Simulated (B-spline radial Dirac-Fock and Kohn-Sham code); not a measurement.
## Fr⁺: non-radiative channels of the M2 vacancy

System: francium as Fr⁺, [Xe] 4f14 5d10 6s2 6p6, inside a Watson sphere of charge -1 and radius 1.8 Å (a model of the Madelung potential; inside it an electron's potential energy is raised by 8.0 eV).

The run's input, task.json:

```json
{"items": [{
  "Z": 87,
  "q": 1,
  "cfg": [[1, 0, 2], [2, 0, 2], [2, 1, 6], [3, 0, 2], [3, 1, 6], [3, 2, 10], [4, 0, 2], [4, 1, 6], [4, 2, 10], [4, 3, 14], [5, 0, 2], [5, 1, 6], [5, 2, 10], [6, 0, 2], [6, 1, 6]],
  "A": 223,
  "rrms": 5.6951,
  "watson": [-1, 1.8],
  "do": ["binding", "quiet", "decay"],
  "holes": ["K", "L1", "L2", "L3", "M1", "M2", "M3", "M4", "M5", "N1", "N2", "N3", "N4", "N5", "N6", "N7"]
}]}
```

Run with: `python xray_run.py task.json out`

The computed values come from a radial B-spline solver: independent-particle radiative and Coulomb Auger rates from relativistic LDA hole-state orbitals, with Dirac-Fock energies. Kinetic energies are configuration averages from the vacuum level; the two-hole energies are estimated from single-hole states.

```csv
transition,kinetic energy (eV),width (meV),share (%)
M2-M3N5,41.31,220,1.6
M2-M4N2,131.4,815,5.8
M2-M5N2,265.9,910,6.5
M2-M4N3,302.3,664,4.7
M2-M3N6,354.1,483,3.5
M2-M3N7,362.6,416,3.0
M2-M4N4,541.2,285,2.0
M2-M4N5,571.7,396,2.8
M2-M4N6,887.5,2550,18.3
M2-M4N7,893.5,4000,28.6
M2-M4O1,924.6,185,1.3
M2-M4O2,981.7,148,1.1
M2-N2N4,2674.2,145,1.0
M2-N2N5,2700.6,229,1.6
M2-N2N7,3020.8,154,1.1
M2-N6N7,3772.6,157,1.1
```

Coster-Kronig rates are the weakest part of this model and often come out 1.5 to 2.5 times too large. The listed channels hold 84 % of the non-radiative rate. Summed by principal shells, of 14.0 eV in all: MMN 80.7 %, MNN 9.0 %, MMO 7.0 %, MNO 2.0 %, MMP 0.9 %, MNP 0.2 %.
